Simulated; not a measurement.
Born–Oppenheimer molecular dynamics of C$_{2}$H$_{9}$AlO (13 atoms, charge 0, multiplicity 1). It starts from a rough guess of a transition structure, not a stationary point.

Method: UKS B3LYP-D4/6-31G.

| Item | Value |
| --- | --- |
| ensemble | NVE (velocity Verlet) |
| time step | 0.5 fs |
| steps asked | 150 |
| starting velocities drawn for | 100 K |
| seed | 631143 |

Frames 0.5 fs apart, positions in Å, forces in eV/Å.

Velocities at 10 fs (Å/ps):

```
Al 1.22 4.09 -0.31
H -14.48 -26.12 12.49
C 0.75 0.83 -2.31
C 2.37 2.98 1.30
H -38.51 38.50 39.05
O 1.14 -9.76 -2.60
H -13.56 3.39 7.27
H 9.88 -8.73 1.23
H -9.16 -0.06 1.41
H -6.32 -7.26 13.82
H 3.95 12.09 -5.91
H 2.38 -2.71 4.78
H -22.20 -9.17 -12.53
```

```xyz
13
Properties=species:S:1:pos:R:3:forces:R:3 time_fs=10 energy_less_start_eV=-0.365 T=356
Al 0.052 -0.122 -0.023 0.68 0.29 0.10
H 1.357 0.421 -1.024 0.33 -0.33 -0.10
C 0.776 -0.992 1.644 -0.31 0.65 -0.83
C -1.409 -0.516 -1.278 0.33 0.29 0.23
H 1.081 1.580 -0.559 -0.89 0.60 0.82
O 0.306 1.956 0.141 1.11 -1.09 -0.68
H 1.869 -0.842 1.626 -0.29 -0.05 0.22
H 0.322 -0.476 2.500 0.22 -0.26 0.19
H 0.548 -2.059 1.655 -0.02 -0.12 0.22
H -1.686 -1.560 -1.239 -0.30 -0.51 -0.03
H -2.292 0.100 -1.110 -0.26 0.06 -0.07
H -0.994 -0.304 -2.268 -0.17 0.03 -0.11
H -0.073 2.811 -0.081 -0.43 0.42 0.04
13
Properties=species:S:1:pos:R:3:forces:R:3 time_fs=10.5 energy_less_start_eV=-0.425 T=398
Al 0.053 -0.120 -0.024 0.72 0.09 0.08
H 1.350 0.408 -1.018 0.34 -0.40 -0.13
C 0.776 -0.992 1.643 -0.54 0.55 -0.81
C -1.408 -0.514 -1.277 0.16 0.12 0.32
H 1.061 1.600 -0.538 -0.56 0.60 0.57
O 0.307 1.951 0.139 0.66 -0.52 -0.50
H 1.861 -0.841 1.629 -0.06 -0.05 0.17
H 0.327 -0.481 2.501 0.15 -0.20 0.26
H 0.543 -2.059 1.656 0.02 -0.07 0.20
H -1.689 -1.564 -1.232 -0.24 -0.26 -0.05
H -2.290 0.106 -1.113 -0.24 0.01 -0.07
H -0.993 -0.305 -2.266 -0.13 0.02 -0.17
H -0.085 2.807 -0.088 -0.29 0.11 0.13
13
Properties=species:S:1:pos:R:3:forces:R:3 time_fs=11 energy_less_start_eV=-0.464 T=424
Al 0.054 -0.118 -0.024 0.75 -0.11 0.07
H 1.344 0.393 -1.013 0.36 -0.45 -0.16
C 0.776 -0.991 1.641 -0.78 0.44 -0.77
C -1.407 -0.513 -1.276 -0.03 -0.06 0.40
H 1.040 1.621 -0.516 0.00 0.52 0.13
O 0.308 1.946 0.138 -0.02 0.12 -0.16
H 1.854 -0.839 1.634 0.20 -0.05 0.13
H 0.333 -0.486 2.502 0.08 -0.15 0.33
H 0.538 -2.059 1.658 0.06 -0.01 0.18
H -1.693 -1.569 -1.225 -0.17 0.00 -0.07
H -2.289 0.112 -1.116 -0.20 -0.05 -0.08
H -0.992 -0.307 -2.264 -0.10 0.01 -0.22
H -0.097 2.803 -0.094 -0.14 -0.21 0.23
13
Properties=species:S:1:pos:R:3:forces:R:3 time_fs=11.5 energy_less_start_eV=-0.464 T=423
Al 0.054 -0.116 -0.024 0.77 -0.29 0.06
H 1.339 0.378 -1.007 0.38 -0.49 -0.19
C 0.777 -0.990 1.640 -1.01 0.33 -0.72
C -1.405 -0.511 -1.276 -0.22 -0.22 0.47
H 1.018 1.644 -0.494 0.83 0.32 -0.54
O 0.308 1.941 0.136 -0.96 0.82 0.42
H 1.847 -0.838 1.639 0.44 -0.05 0.09
H 0.339 -0.492 2.505 0.01 -0.10 0.38
H 0.534 -2.059 1.660 0.09 0.04 0.15
H -1.698 -1.573 -1.219 -0.10 0.25 -0.10
H -2.288 0.118 -1.119 -0.15 -0.11 -0.08
H -0.992 -0.308 -2.263 -0.08 -0.01 -0.26
H -0.110 2.799 -0.099 0.00 -0.50 0.34
13
Properties=species:S:1:pos:R:3:forces:R:3 time_fs=12 energy_less_start_eV=-0.417 T=391
Al 0.055 -0.114 -0.024 0.78 -0.44 0.06
H 1.334 0.361 -1.002 0.40 -0.49 -0.22
C 0.776 -0.990 1.638 -1.21 0.24 -0.65
C -1.404 -0.510 -1.275 -0.39 -0.36 0.52
H 0.998 1.667 -0.473 1.92 0.02 -1.43
O 0.309 1.936 0.135 -2.14 1.50 1.21
H 1.842 -0.837 1.643 0.64 -0.05 0.04
H 0.344 -0.497 2.508 -0.04 -0.06 0.41
H 0.530 -2.060 1.662 0.13 0.10 0.12
H -1.702 -1.578 -1.212 -0.04 0.47 -0.12
H -2.288 0.124 -1.123 -0.10 -0.17 -0.09
H -0.991 -0.309 -2.262 -0.06 -0.03 -0.27
H -0.122 2.794 -0.103 0.11 -0.72 0.43
13
Properties=species:S:1:pos:R:3:forces:R:3 time_fs=12.5 energy_less_start_eV=-0.336 T=336
Al 0.056 -0.112 -0.024 0.79 -0.56 0.07
H 1.331 0.343 -0.998 0.43 -0.47 -0.24
C 0.776 -0.989 1.636 -1.36 0.17 -0.56
C -1.403 -0.508 -1.274 -0.55 -0.45 0.54
H 0.983 1.691 -0.456 3.13 -0.32 -2.41
O 0.309 1.931 0.134 -3.40 2.06 2.11
H 1.837 -0.835 1.648 0.79 -0.05 0.00
H 0.350 -0.503 2.512 -0.09 -0.02 0.42
H 0.526 -2.060 1.664 0.16 0.14 0.08
H -1.707 -1.581 -1.206 0.02 0.65 -0.14
H -2.288 0.129 -1.127 -0.05 -0.22 -0.09
H -0.991 -0.311 -2.262 -0.05 -0.06 -0.27
H -0.135 2.786 -0.107 0.18 -0.86 0.51
13
Properties=species:S:1:pos:R:3:forces:R:3 time_fs=13 energy_less_start_eV=-0.264 T=288
Al 0.057 -0.110 -0.024 0.78 -0.64 0.08
H 1.329 0.324 -0.994 0.47 -0.43 -0.27
C 0.775 -0.988 1.634 -1.43 0.12 -0.44
C -1.402 -0.507 -1.272 -0.68 -0.50 0.53
H 0.976 1.714 -0.444 4.11 -0.55 -3.18
O 0.309 1.927 0.133 -4.37 2.37 2.81
H 1.835 -0.834 1.653 0.86 -0.07 -0.04
H 0.356 -0.509 2.517 -0.13 0.00 0.40
H 0.522 -2.059 1.667 0.19 0.17 0.05
H -1.712 -1.582 -1.201 0.07 0.78 -0.16
H -2.288 0.134 -1.131 -0.01 -0.26 -0.08
H -0.991 -0.312 -2.263 -0.04 -0.08 -0.25
H -0.146 2.777 -0.109 0.19 -0.90 0.56
13
Properties=species:S:1:pos:R:3:forces:R:3 time_fs=13.5 energy_less_start_eV=-0.256 T=283
Al 0.058 -0.108 -0.024 0.77 -0.68 0.10
H 1.327 0.304 -0.991 0.51 -0.38 -0.30
C 0.775 -0.987 1.632 -1.42 0.12 -0.30
C -1.401 -0.506 -1.271 -0.77 -0.50 0.50
H 0.978 1.735 -0.440 4.43 -0.59 -3.37
O 0.308 1.923 0.132 -4.65 2.32 2.98
H 1.835 -0.834 1.658 0.84 -0.09 -0.08
H 0.361 -0.515 2.523 -0.15 0.02 0.35
H 0.519 -2.059 1.670 0.21 0.18 0.01
H -1.717 -1.582 -1.195 0.10 0.85 -0.18
H -2.288 0.138 -1.135 0.03 -0.29 -0.07
H -0.991 -0.314 -2.264 -0.05 -0.11 -0.20
H -0.158 2.766 -0.110 0.14 -0.84 0.58
13
Properties=species:S:1:pos:R:3:forces:R:3 time_fs=14 energy_less_start_eV=-0.331 T=333
Al 0.059 -0.107 -0.024 0.76 -0.68 0.11
H 1.328 0.283 -0.988 0.55 -0.32 -0.34
C 0.773 -0.986 1.630 -1.33 0.14 -0.13
C -1.401 -0.505 -1.270 -0.82 -0.47 0.43
H 0.991 1.755 -0.444 3.92 -0.43 -2.87
O 0.306 1.919 0.132 -4.04 1.95 2.49
H 1.837 -0.833 1.663 0.74 -0.12 -0.11
H 0.366 -0.521 2.530 -0.15 0.02 0.27
H 0.517 -2.058 1.673 0.23 0.17 -0.03
H -1.721 -1.580 -1.190 0.12 0.86 -0.18
H -2.288 0.142 -1.139 0.06 -0.31 -0.06
H -0.992 -0.316 -2.266 -0.06 -0.13 -0.15
H -0.169 2.752 -0.110 0.03 -0.68 0.57
13
Properties=species:S:1:pos:R:3:forces:R:3 time_fs=14.5 energy_less_start_eV=-0.449 T=414
Al 0.060 -0.105 -0.025 0.76 -0.66 0.12
H 1.329 0.262 -0.986 0.60 -0.25 -0.37
C 0.772 -0.985 1.628 -1.18 0.19 0.05
C -1.400 -0.504 -1.268 -0.84 -0.39 0.35
H 1.013 1.774 -0.455 2.76 -0.22 -1.87
O 0.304 1.916 0.133 -2.75 1.41 1.54
H 1.840 -0.833 1.667 0.56 -0.16 -0.15
H 0.370 -0.527 2.538 -0.15 0.02 0.18
H 0.515 -2.056 1.675 0.24 0.15 -0.06
H -1.725 -1.575 -1.186 0.12 0.80 -0.19
H -2.288 0.145 -1.144 0.08 -0.31 -0.05
H -0.992 -0.318 -2.268 -0.07 -0.15 -0.07
H -0.180 2.737 -0.108 -0.13 -0.44 0.52
13
Properties=species:S:1:pos:R:3:forces:R:3 time_fs=15 energy_less_start_eV=-0.549 T=482
Al 0.062 -0.103 -0.025 0.75 -0.62 0.12
H 1.332 0.239 -0.986 0.63 -0.18 -0.39
C 0.770 -0.984 1.626 -0.97 0.26 0.25
C -1.400 -0.503 -1.267 -0.82 -0.27 0.26
H 1.042 1.792 -0.470 1.35 -0.06 -0.72
O 0.302 1.913 0.133 -1.20 0.86 0.48
H 1.845 -0.833 1.671 0.34 -0.19 -0.19
H 0.374 -0.533 2.546 -0.14 0.01 0.07
H 0.513 -2.054 1.678 0.24 0.11 -0.10
H -1.729 -1.569 -1.182 0.11 0.70 -0.18
H -2.288 0.147 -1.149 0.08 -0.30 -0.03
H -0.992 -0.321 -2.270 -0.08 -0.17 0.00
H -0.192 2.721 -0.105 -0.31 -0.15 0.43
13
Properties=species:S:1:pos:R:3:forces:R:3 time_fs=15.5 energy_less_start_eV=-0.591 T=512
Al 0.063 -0.101 -0.025 0.76 -0.58 0.10
H 1.336 0.217 -0.986 0.66 -0.12 -0.40
C 0.768 -0.983 1.624 -0.73 0.34 0.45
C -1.399 -0.502 -1.266 -0.77 -0.12 0.16
H 1.074 1.810 -0.487 0.05 0.01 0.29
O 0.299 1.909 0.134 0.25 0.39 -0.43
H 1.851 -0.833 1.675 0.10 -0.22 -0.22
H 0.378 -0.539 2.554 -0.12 0.00 -0.05
H 0.512 -2.052 1.680 0.23 0.06 -0.13
H -1.732 -1.561 -1.178 0.09 0.53 -0.17
H -2.287 0.148 -1.153 0.07 -0.27 -0.01
H -0.993 -0.324 -2.272 -0.09 -0.18 0.08
H -0.204 2.704 -0.101 -0.49 0.15 0.33
```

Of the whole run (75 fs, mean temperature of the second half 521 K): The conserved energy stayed within 0.5 meV per atom of its start (net change -0.0018 meV per atom), so the integration is sound. The kinetic energy rose, since the run started high on the potential surface and went downhill. A run of 0.075 ps of so small a system gives no equilibrium averages. The orbitals were unrestricted but ended closed-shell. Limits of this set-up: no polarisation functions.

Time of the run: 10 min on 1 thread of Arm Neoverse V2 (shared host), peak memory 0.18 GiB.
